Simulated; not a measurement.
Values are calculated unless marked as measured or tabulated.
Bk XXIV, configuration [Xe] 4f14 5d6.

Code: a radial shooting solver on a logarithmic mesh with Libxc functionals. Model: Dirac Kohn-Sham, LB94 model potential, spin-unpolarised, spherical densities, finite nucleus; open shells fill j = l - 1/2 first; Fermi nuclear charge, rms radius 5.82 fm (estimated from 0.836 A^(1/3) + 0.57 fm).

Energy parts (hartree):
| part | energy |
|---|---|
| kinetic | 40508.0429 |
| electron-nucleus | -82311.0030 |
| Hartree | 10301.0173 |
(The LB94 potential has no energy functional, so no total or exchange-correlation energy is given.)

Orbitals (lengths in bohr, moments of r in powers of bohr):
\begin{tabular}{lrrrrr}
orbital & occ. & eigenvalue (hartree) & <1/r> & <r> & <r^4> \\ \hline
1s1/2 & 2 & -4875.273 & 135.2 & 0.01259 & 1.466e-07 \\
2s1/2 & 2 & -947.1027 & 34.63 & 0.05194 & 0.00001929 \\
2p1/2 & 2 & -917.5821 & 34.71 & 0.04166 & 0.00001078 \\
2p3/2 & 4 & -732.6553 & 24.28 & 0.05261 & 0.00002243 \\
3s1/2 & 2 & -258.7786 & 12.52 & 0.1355 & 0.0006830 \\
3p1/2 & 2 & -244.8837 & 12.46 & 0.1268 & 0.0005708 \\
3p3/2 & 4 & -201.6766 & 9.698 & 0.1463 & 0.0009691 \\
3d3/2 & 4 & -179.4134 & 9.606 & 0.1257 & 0.0006042 \\
3d5/2 & 6 & -170.9120 & 9.080 & 0.1314 & 0.0007007 \\
4s1/2 & 2 & -82.84087 & 5.378 & 0.2929 & 0.01343 \\
4p1/2 & 2 & -76.40727 & 5.285 & 0.2898 & 0.01340 \\
4p3/2 & 4 & -64.81578 & 4.333 & 0.3273 & 0.02136 \\
4d3/2 & 4 & -54.49442 & 4.169 & 0.3212 & 0.02148 \\
4d5/2 & 6 & -52.38846 & 3.985 & 0.3320 & 0.02429 \\
4f5/2 & 6 & -38.84326 & 3.756 & 0.3144 & 0.02264 \\
4f7/2 & 8 & -38.25982 & 3.687 & 0.3195 & 0.02398 \\
5s1/2 & 2 & -33.58402 & 2.525 & 0.5824 & 0.1970 \\
5p1/2 & 2 & -30.88702 & 2.433 & 0.5964 & 0.2207 \\
5p3/2 & 4 & -27.59947 & 2.084 & 0.6625 & 0.3310 \\
5d3/2 & 4 & -23.45690 & 1.928 & 0.7000 & 0.4263 \\
5d5/2 & 2 & -22.90091 & 1.863 & 0.7182 & 0.4699 \\
6s1/2 & 0 & -18.19058 & 1.391 & 1.026 & 1.806 \\
6p1/2 & 0 & -16.99276 & 1.341 & 1.060 & 2.082 \\
6p3/2 & 0 & -15.70158 & 1.208 & 1.145 & 2.823 \\
\end{tabular}

The highest occupied level is 5d5/2 at -623.17 eV. The density falls to 0.001 e/bohr^3 at r = 1.65 bohr. Summed over all electrons, <r^2> = 11.02 bohr^2, which gives a Langevin (diamagnetic) susceptibility term of -8.73 x 10^-6 cm^3/mol. For comparison, the ionisation energy in NIST's Atomic Spectra Database is 621 eV (theoretical). In exact Kohn-Sham theory the highest level is minus the ionisation energy, but local and semilocal functionals leave it too shallow, through self-interaction and a potential that decays too fast; potentials with the right tail come closer. The electron density at the nucleus is 9.464e+06 e/bohr^3.

Beside tabulated values, note that spin-unpolarised runs miss the spin-polarisation part of the exchange energy of open shells.

Cost: the run behind this took 0.21 s of wall time on one thread (processor not recorded).
